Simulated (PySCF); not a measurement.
A side-by-side comparison of computed properties.

First species: C₇H₁₃O (charge +1).
SMILES: `C=C(OC)[C+](C)CC`

Second species: C3H3NOS.
SMILES: `Sc1cnoc1`

Levels: CAM-B3LYP/def2-SVPD for HOMO energy, LUMO energy, HOMO–LUMO gap, static isotropic polarisability and electronic spatial extent ⟨r²⟩ about the centre of nuclear charge; TDDFT CAM-B3LYP/def2-SVPD for lowest singlet excitation; TDA CAM-B3LYP/def2-SVPD for lowest triplet excitation (Tamm–Dancoff); ΔSCF CAM-B3LYP/def2-SVPD for vertical ionisation energy; PBE0-D3(BJ)/def2-SVP for rotational constant A and rotational constant C. Geometries: PBE0-D3(BJ)/def2-SVP. Each species is one conformer at its optimised geometry, gas phase, non-relativistic unless stated. Electronic properties by PySCF.

Dipoles, sizes and rotational constants follow the conformer. The torsions of the flexible species, by atom-mapped SMILES:
- `[CH2:1]=[C:2]([O:3][CH3:4])[C+:5]([CH3:6])[CH2:7][CH3:8]`: C1–C2–O3–C4 0°, C1–C2–C5–C6 -3°, C2–C5–C7–C8 180°
- `[SH:1][c:2]1[cH:3][n:4][o:5][cH:6]1`: H–S1–C2–C3 1°

Values for the first species:

* HOMO energy: -13.37 eV
* LUMO energy: -7.15 eV
* HOMO–LUMO gap: 6.22 eV
* Lowest singlet excitation: 3.55 eV
* Lowest triplet excitation (Tamm–Dancoff): 1.75 eV
* Static isotropic polarisability: 90.9 au
* Vertical ionisation energy: 14.03 eV
* Electronic spatial extent ⟨r²⟩ about the centre of nuclear charge: 1233 bohr²
* Rotational constant A: 3.390 GHz
* Rotational constant C: 0.971 GHz

**Question.** Estimate the same properties for the second species, and the change in each.

**Answer.** 
```
                                                         property       first     second  second less first
                                                      HOMO energy   -13.37 eV   -8.15 eV           +5.22 eV
                                                      LUMO energy    -7.15 eV    0.33 eV           +7.48 eV
                                                    HOMO–LUMO gap     6.22 eV    8.48 eV           +2.26 eV
                                        lowest singlet excitation     3.55 eV    5.18 eV           +1.63 eV
                         lowest triplet excitation (Tamm–Dancoff)     1.75 eV    3.93 eV           +2.18 eV
                                  static isotropic polarisability     90.9 au    62.6 au           -28.3 au
                                       vertical ionisation energy    14.03 eV    9.07 eV           -4.96 eV
electronic spatial extent ⟨r²⟩ about the centre of nuclear charge  1233 bohr²  665 bohr²         -568 bohr²
                                            rotational constant A   3.390 GHz  9.493 GHz         +6.103 GHz
                                            rotational constant C   0.971 GHz  1.670 GHz         +0.699 GHz
```

On the first: S1 lies 2.67 eV below the HOMO–LUMO gap; its leading configuration is HOMO→LUMO, weight 0.98. The ΔSCF ionisation energy exceeds −ε(HOMO) by 0.66 eV with CAM-B3LYP.

On the second: The principal polarisabilities are 43.2, 64.8 and 79.8 au; their mean is the isotropic value. The ΔSCF ionisation energy exceeds −ε(HOMO) by 0.92 eV with CAM-B3LYP.

Wall-clock times with 9 to 21 atoms in the input: PBE0-D3(BJ)/def2-SVP geometry optimisation (2 runs), 15 to 83 s each; TDDFT CAM-B3LYP/def2-SVPD (2 runs), 28 s to 3.6 min each. They ran on one thread (processor not recorded). This isn't a like-for-like benchmark.
